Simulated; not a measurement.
Problem. The fermium ion Fm0.5+, 99.5 electrons, occupied as [Rn] 5f12.5 7s1 (fractional occupations, a model configuration). Calculated with a radial shooting solver on a logarithmic mesh with Libxc functionals: Dirac Kohn-Sham, LDA (Slater exchange, Perdew-Wang correlation), spin-unpolarised, spherical densities, point nucleus; open shells are shared between the two j in proportion to 2j + 1. Some entries of the table are withheld. Estimate them.

orbital     occ.  eigenvalue (eV)  r(max) (bohr)  <r^2> (bohr^2)
1s1/2          2        -142464.8       0.006892       0.0002042
2s1/2          2        -27487.73        0.04246        0.002967
2p1/2          2        -26564.42        0.02951        0.002004
2p3/2          4        -20714.13        0.03956        0.003161
3s1/2          2        -7115.268         0.1206         0.01930
3p1/2          2        -6697.795            (1)         0.01719
3p3/2          4        -5320.356            (2)         0.02322
3d3/2          4        -4685.745        0.09982         0.01723
3d5/2          6        -4421.436         0.1049         0.01881
4s1/2          2        -1895.371         0.2673         0.08804
4p1/2          2        -1703.379            (3)             (4)
4p3/2          4        -1329.190            (5)             (6)
4d3/2          4        -1032.236         0.2865          0.1097
4d5/2          6        -965.9390         0.2969          0.1175
4f5/2          6              (7)         0.2474          0.1062
4f7/2          8              (8)         0.2518          0.1098
5s1/2          2        -435.3617         0.5433          0.3591
5p1/2          2        -356.2998         0.5545          0.3830
5p3/2          4        -258.7994         0.6292          0.4983
5d3/2          4        -144.8260         0.6659             (9)
5d5/2          6        -130.4701         0.6893            (10)
6s1/2          2         -60.9443          1.142            (11)
6p1/2          2         -37.7809          1.240           2.252
6p3/2          4         -23.4017          1.471           3.352
5f5/2    5.35714          -6.8714         0.8204           1.617
7s1/2          1          -6.3731          3.152           15.70
5f7/2    7.14286          -4.9640         0.8388           1.839

Solution. 
(1) 3p1/2 r(max) (bohr): 0.1110
(2) 3p3/2 r(max) (bohr): 0.1308
(3) 4p1/2 r(max) (bohr): 0.2626
(4) 4p1/2 <r^2> (bohr^2): 0.08693
(5) 4p3/2 r(max) (bohr): 0.3001
(6) 4p3/2 <r^2> (bohr^2): 0.1128
(7) 4f5/2 eigenvalue (eV): -574.1930
(8) 4f7/2 eigenvalue (eV): -555.7751
(9) 5d3/2 <r^2> (bohr^2): 0.6032
(10) 5d5/2 <r^2> (bohr^2): 0.6511
(11) 6s1/2 <r^2> (bohr^2): 1.774

Time and hardware: the run behind this took 0.22 s of wall time on one thread of Arm Neoverse V2. The host was shared with other jobs, which can slow a run.
